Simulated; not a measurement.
Values are calculated unless marked as measured or tabulated.
Po, 84 electrons, occupied as [Hg] 6p4.

Level of theory: Dirac Kohn-Sham, PBE, spin-unpolarised, spherical densities, point nucleus; open shells are shared between the two j in proportion to 2j + 1; speed of light set to 205.554 atomic units (1.5 times the physical value, a model run) (a radial shooting solver on a logarithmic mesh with Libxc functionals).

Energy parts (eV):
total: -579508.14
kinetic: 615882.48
electron-nucleus: -1411591.79
Hartree: 226771.33
exchange-correlation: -10570.16

Orbitals (lengths in bohr, moments of r in powers of bohr; r(90%) holds 90 % of the orbital's charge):
| orbital | occ. | eigenvalue (eV) | <r^2> | <1/r> | r(90%) | small-component weight |
|---|---|---|---|---|---|---|
| 1s1/2 | 2 | -86986.64 | 0.0003911 | 91.36 | 0.0306 | 4.31e-02 |
| 2s1/2 | 2 | -15122.84 | 0.005964 | 22.01 | 0.110 | 9.75e-03 |
| 2p1/2 | 2 | -14561.64 | 0.004309 | 22.01 | 0.0970 | 9.79e-03 |
| 2p3/2 | 4 | -13627.94 | 0.004828 | 20.08 | 0.102 | 9.28e-03 |
| 3s1/2 | 2 | -3658.355 | 0.03733 | 8.376 | 0.264 | 3.31e-03 |
| 3p1/2 | 2 | -3395.682 | 0.03409 | 8.317 | 0.256 | 3.29e-03 |
| 3p3/2 | 4 | -3187.928 | 0.03679 | 7.809 | 0.266 | 3.14e-03 |
| 3d3/2 | 4 | -2722.609 | 0.02805 | 7.733 | 0.240 | 3.10e-03 |
| 3d5/2 | 6 | -2671.462 | 0.02880 | 7.596 | 0.243 | 3.05e-03 |
| 4s1/2 | 2 | -840.7189 | 0.1757 | 3.655 | 0.565 | 1.14e-03 |
| 4p1/2 | 2 | -724.8363 | 0.1782 | 3.562 | 0.573 | 1.10e-03 |
| 4p3/2 | 4 | -673.7941 | 0.1912 | 3.383 | 0.593 | 1.04e-03 |
| 4d3/2 | 4 | -470.2271 | 0.1965 | 3.204 | 0.613 | 9.53e-04 |
| 4d5/2 | 6 | -459.0658 | 0.2010 | 3.156 | 0.620 | 9.37e-04 |
| 4f5/2 | 6 | -187.2520 | 0.2120 | 2.851 | 0.665 | 7.83e-04 |
| 4f7/2 | 8 | -184.4923 | 0.2146 | 2.832 | 0.669 | 7.76e-04 |
| 5s1/2 | 2 | -149.8196 | 0.8346 | 1.572 | 1.23 | 3.15e-04 |
| 5p1/2 | 2 | -109.3940 | 0.9486 | 1.463 | 1.32 | 2.79e-04 |
| 5p3/2 | 4 | -99.3185 | 1.025 | 1.395 | 1.37 | 2.60e-04 |
| 5d3/2 | 4 | -36.6311 | 1.531 | 1.138 | 1.72 | 1.79e-04 |
| 5d5/2 | 6 | -35.0891 | 1.577 | 1.120 | 1.75 | 1.75e-04 |
| 6s1/2 | 2 | -14.4913 | 5.545 | 0.5773 | 3.23 | 5.07e-05 |
| 6p1/2 | 1.33333 | -6.3400 | 8.643 | 0.4641 | 4.11 | 3.20e-05 |
| 6p3/2 | 2.66667 | -5.4410 | 9.717 | 0.4367 | 4.37 | 2.84e-05 |

The highest occupied level is 6p3/2 at -5.441 eV. The density falls to 0.001 e/bohr^3 at r = 4.78 bohr.

The calculation behind this needed 0.24 s on one thread (processor not recorded).
